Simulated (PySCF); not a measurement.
Ionisation energy of At²⁺ by level of theory

At²⁺ [Xe] 4f14 5d10 6s2 6p3 (4S) → At³⁺ [Xe] 4f14 5d10 6s2 6p2 (3P), as a difference of total energies. All numbers are calculated (PySCF 2.14, the spin-free X2C one-electron Hamiltonian (Gaussian nucleus), in x2c-TZVPPall (11s7p6d3f, 83 functions)). Correlated levels: valence and next inner shell: [Kr] 4d10 4f14 frozen. The calculations carry no spin-orbit coupling.

```json
{"method": "UHF", "ionisation energy (eV)": "28.268", "difference from reference (eV)": "+1.688"}
{"method": "MP2 (valence and next inner shell)", "ionisation energy (eV)": "28.849", "difference from reference (eV)": "+2.269"}
{"method": "SCS-MP2 (valence and next inner shell)", "ionisation energy (eV)": "28.665", "difference from reference (eV)": "+2.085"}
{"method": "CCSD (valence and next inner shell)", "ionisation energy (eV)": "28.727", "difference from reference (eV)": "+2.147"}
{"method": "CCSD(T) (valence and next inner shell)", "ionisation energy (eV)": "28.752", "difference from reference (eV)": "+2.172"}
```

Reference: 26.58 ± 0.05 eV (semi-empirical (NIST evaluation); NIST Atomic Spectra Database, ionization energies).

Spin-orbit coupling is strong in these open shells (close to jj coupling). The scalar numbers leave it out and a first-order estimate fails, so it can dominate the gap to the real levels.

Errors of the correlated levels include the incompleteness of this basis and the frozen core.
